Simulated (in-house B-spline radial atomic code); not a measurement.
Successive ionisation energies of nobelium; each step leads to the configuration of the next row (after the last: [Ar] 3d10 4s2 4p4). NIST's values go from ground level to ground level; the uncertainty of those that are theory runs from under 0.1 % in few-electron ions to several per cent in heavy many-electron ones. Computed with a radial B-spline atomic code at the basis-set limit: non-relativistic Hartree-Fock, average of the configuration, point nuclei.

This level leaves out relativity, spin-orbit splitting included, which matters for heavy ions.

```tsv
ion	configuration	ionisation energy (eV)	tabulated value (eV)	computed minus tabulated (eV)	highest orbital	largest mean radius (bohr)
No58+	[Kr] 4d8	3804.8	3790	15	4d	0.29363
No59+	[Kr] 4d7	?	?	?	?	?
No60+	[Kr] 4d6	3971.8	3962	10	4d	0.29164
No61+	[Kr] 4d5	?	?	?	?	?
No62+	[Kr] 4d4	4141.1	4234	-93	4d	0.28968
No63+	[Kr] 4d3	4226.6	4320	-93	4d	0.2887
No64+	[Kr] 4d2	?	?	?	?	?
No65+	[Kr] 4d1	4399.4	4500	-101	4d	0.28677
No66+	[Ar] 3d10 4s2 4p6	4726.6	4850	-123	4p	0.28581
No67+	[Ar] 3d10 4s2 4p5	4808.8	4930	-121	4p	0.285
```

Problem. Fill in the row of No59+.

Solution. ionisation energy (eV): 3888.0; tabulated value (eV): 3878; computed minus tabulated (eV): 10; highest orbital: 4d; largest mean radius (bohr): 0.29264.

Problem. Fill in the row of No61+.

Solution. ionisation energy (eV): 4056.1; tabulated value (eV): 4045; computed minus tabulated (eV): 11; highest orbital: 4d; largest mean radius (bohr): 0.29066.

Problem. Fill in the row of No64+.

Solution. ionisation energy (eV): 4312.7; tabulated value (eV): 4413; computed minus tabulated (eV): -100; highest orbital: 4d; largest mean radius (bohr): 0.28774.

Time and hardware: 11 timed runs behind this took 0.04 to 0.07 s of wall time each (median 0.07 s), on one thread (processor not recorded).
